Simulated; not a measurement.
PBE against PBE0 for Ge(CH3)(OH)3, multiplicity 1. Each level is taken at its own relaxed geometries (where no basis is named, def2-TZVP; DFT functionals carry a dispersion term only where D3 is named).

The structure compared is the lowest at PBE0 among those that both levels reach and that pass the checks made (modes over 15 cm⁻¹, clear bonding, no singlet with degenerate open orbitals and, where defined, T1 under 0.022 for singlets or 0.03 for open shells and <S²> within 0.1 of the pure value). Its geometry at PBE0:

```xyz
11

Ge     0.1121     0.2300     0.0805
O      0.2026     0.3252     1.8494
H     -0.1719     1.1498     2.1696
O      1.7633     0.4001    -0.5448
H      2.3801     0.6055     0.1624
O     -0.8140     1.6356    -0.4790
H     -0.2452     2.2667    -0.9272
C     -0.6918    -1.4177    -0.4954
H     -0.5657    -1.5300    -1.5722
H     -0.2143    -2.2555     0.0126
H     -1.7551    -1.4095    -0.2560
```
Charge 0, spin multiplicity 1.

| quantity | PBE | PBE0 | PBE − PBE0 |
|---|---|---|---|
| mean C–Ge bond (Å) | 1.939 | 1.922 | +0.017 |
| mean C–H bond (Å) | 1.097 | 1.090 | +0.007 |
| mean O–Ge bond (Å) | 1.800 | 1.774 | +0.026 |
| mean O–H bond (Å) | 0.973 | 0.961 | +0.012 |
| highest mode (cm⁻¹) | 3721 | 3892 | -171 |
| harmonic zero-point energy (kcal/mol) | 47.17 | 48.86 | -1.69 |

The ab initio and DFT runs are restricted. Only some starts were tried; other isomers or loose complexes may lie lower. Modes are matched by rank, not by symmetry. 

PBE0 is itself an approximate functional, so these are differences between two approximations. Differences are taken before rounding.
Bonds are judged by distance (1.2 times the sum of covalent radii, 1.32 for bridging hydrogen, 1.5 where pieces are held stiffly; atoms across a flat four-ring of two O, N, S or halogen bridges, and doubly bridged s-block atoms, are not joined).
